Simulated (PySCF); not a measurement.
Input for PySCF:
```python
from pyscf import gto, scf, mp

mol = gto.Mole()
mol.atom = '''
    C    -0.011093   -0.010052    0.658198
    Cl    0.000761    1.668324   -0.051984
    Cl    1.445327   -0.832289   -0.065826
    Cl   -1.442173   -0.832488   -0.114495
'''
mol.basis = 'pcseg-0'
mol.charge = -1
mol.spin = 0
mol.verbose = 4
mol.build()

mf = scf.RHF(mol)
mf.kernel()

pt = mp.MP2(mf, frozen=16)
pt.kernel()
print('E(MP2) = %.10f' % pt.e_tot)
```

Q: What does this run give for the SCF-reference HOMO energy, number of basis functions, nuclear repulsion energy, SCF-reference Mulliken (on the basis functions themselves) charges in atom order?

A: 
- SCF-reference HOMO energy: -3.42 eV
- number of basis functions: 48
- nuclear repulsion energy: 247.7184 Eh
- SCF-reference Mulliken (on the basis functions themselves) charges in atom order: C1 -0.43, Cl2 -0.19, Cl3 -0.19, Cl4 -0.19
